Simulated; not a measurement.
`[SH][SnH2][SeH]` + `C#CN` → `NC#C[SeH]` + `[SH][SnH3]`  (formal exchange of groups at the Se–Sn bond)

Program: an electronic-structure code. Geometries: PBE0-D4/def2-TZVP. ΔE: electronic, gas phase. CCSD(T)/CBS is the MP2 limit (def2-TZVPP, def2-QZVPP) plus CCSD(T) − MP2 in def2-TZVPP, frozen cores. This one scheme is used for every species. DFT in def2-TZVPP. Elements past krypton have def2 core potentials. For Se, Sn outer-core shells are correlated without core-valence functions, which leaves a few kJ/mol of doubt a bond. Scalar relativity is left out up to krypton. Each species was taken in one conformer, which may not be the lowest.

`[SH][SnH2][SeH]`:

```xyz
7

S     1.399    1.193    1.309
Sn    0.514   -0.280   -0.368
Se   -1.718    0.563   -1.213
H     0.318    1.078    2.098
H     1.654   -0.229   -1.629
H     0.264   -1.839    0.274
H    -2.430   -0.485   -0.470
```

`C#CN`:

```xyz
6

C     0.868   -1.138    0.204
C     0.151   -0.179    0.102
N    -0.644    0.904    0.053
H     1.501   -1.987    0.290
H    -0.270    1.684   -0.466
H    -1.606    0.715   -0.182
```

`NC#C[SeH]`:

```xyz
7

N    -1.141    0.806   -0.981
C    -0.227    0.258   -0.184
C     0.585   -0.306    0.515
Se    1.861   -0.915    1.644
H    -1.969    1.186   -0.550
H    -0.813    1.323   -1.781
H     1.705   -2.351    1.337
```

`[SH][SnH3]`:

```xyz
6

S    -0.884   -0.069   -1.637
Sn    0.411   -0.192    0.386
H    -1.633    0.959   -1.206
H    -0.626   -0.498    1.706
H     1.241    1.280    0.620
H     1.491   -1.481    0.131
```

```csv
level,ΔE (kJ/mol)
revPBE,105.4
r2SCANh,112.7
```

Task: What does CCSD(T)/CBS give? (Estimate.)

Result: the program gave: +125.8 kJ/mol. The listed levels differ from it by -20.4, -13.1 kJ/mol.

Task: What do rigid-rotor, harmonic-oscillator terms from PBE0-D4/def2-TZVP frequencies (298.15 K, 1 bar) make of the CCSD(T)/CBS value? (Estimate.)

Result: The calculation gave: ΔZPE = -5.5 kJ/mol, ΔH = +118.9 kJ/mol, ΔS = -11 J/(mol·K), ΔG = +122.0 kJ/mol. Modes under 50 cm⁻¹ make the entropy rough.

Largest T1 diagnostic among the species: 0.012.

From BLYP to BHLYP (50 % exact exchange), in def2-TZVPP and without D4, ΔE moves by +7.0 kJ/mol. Leaving LDA and LC-ωPBE aside and taking each functional with its dispersion term where it has one, the values, not all of them listed here, spread over 19.7 kJ/mol, from B97M-V to BHLYP-D4. LDA lies −6.9 kJ/mol from PBE without D4.

CCSD(T)/CBS has its own doubt, a few kJ/mol and more with outer-core shells, so smaller differences from it don't rank the levels.

Wall-clock times of runs on species here (6 to 7 atoms): BHLYP-D4/def2-TZVPP single point (4 runs), 0.65 to 6 s each on 2 to 4 threads; LC-wPBE/def2-TZVPP single point (2 runs), 2.5 to 3.4 s each on 2 to 4 threads; B97M-V/def2-TZVPP single point (4 runs), 1.4 to 9 s each on 2 to 4 threads; MP2/def2-QZVPP single point (3 runs), 4.4 to 22 s each on 2 to 4 threads; CCSD(T)/def2-TZVPP single point (4 runs), 3.3 s to 1.8 min each on 2 to 4 threads; CCSD(T)/def2-QZVPP single point, 2.9 min on 2 threads. The processor was AMD EPYC 7B13 (where recorded). Some hosts were shared, and the program was a development build.
